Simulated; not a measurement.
Ideal-gas functions of AsH$_{5}$OSi, SMILES `O[SiH2][AsH2]` at 800 K and 1 bar, from a frequency run at PBE0-D4/def2-TZVP.

Molar mass 124.05 g/mol, point group C1 (symmetry number 1), electronic degeneracy 1, moments of inertia 32.574, 214.422, 236.595 u Å². Harmonic wavenumbers (cm⁻¹, unscaled): 116, 163, 172, 366, 446, 599, 678, 724, 790, 859, 937, 969, 983, 2192, 2194, 2205, 2219, 3918.

Use S(trans) = R[1.5 ln M + 2.5 ln T − 1.1517]; rotational temperatures θ = 24.2544 K / I; S(rot) = R[ln(√π/σ · √(T³/θAθBθC)) + 1.5]; for each mode x = 1.438777 ν̃/T, S = R[x/(eˣ − 1) − ln(1 − e⁻ˣ)] and H = RT x/(eˣ − 1); 1 cm⁻¹ = 0.0119627 kJ/mol; R = 8.31446 J/(mol·K).

Problem. By hand: the entropy, in J/(mol·K).

Solution. Translation 189.5. Rotation: θ = 0.7446, 0.1131, 0.1025 K, giving 120.4. Vibration, mode by mode: 21.36, 18.55, 18.10, 11.94, 10.37, 8.09, 7.16, 6.68, 6.06, 5.48, 4.89, 4.67, 4.58, 0.81, 0.81, 0.80, 0.78, 0.06, in all 131.2. Electronic 0.0. Sum 441.1 J/(mol·K).

Problem. By hand: H − E and G − E in kJ/mol, counted from the electronic energy.

Solution. Zero-point energy ½ × 20530 × 0.0119627 = 122.8; thermal vibration 52.1; translation, rotation and pV give 4 RT = 26.6. H − E = 201.5 kJ/mol, and G − E = 201.5 − 800 × 441.1/1000 = -151.4 kJ/mol.

Vibration gives 30 % of the entropy, 21.4 J/(mol·K) of it from the mode under 150 cm⁻¹: soft modes count most, and the harmonic formula is weakest for them. The sum counts one conformer and one mirror image; others add a mixing term.

Wall times of runs on this molecule (8 atoms): PBE0-D4/def2-TZVP relaxation, 28 s; PBE0-D4/def2-TZVP vibrational analysis, 95 s. They ran on 2 threads of AMD EPYC 7B13. The hosts were shared with other jobs. The program was a development build.
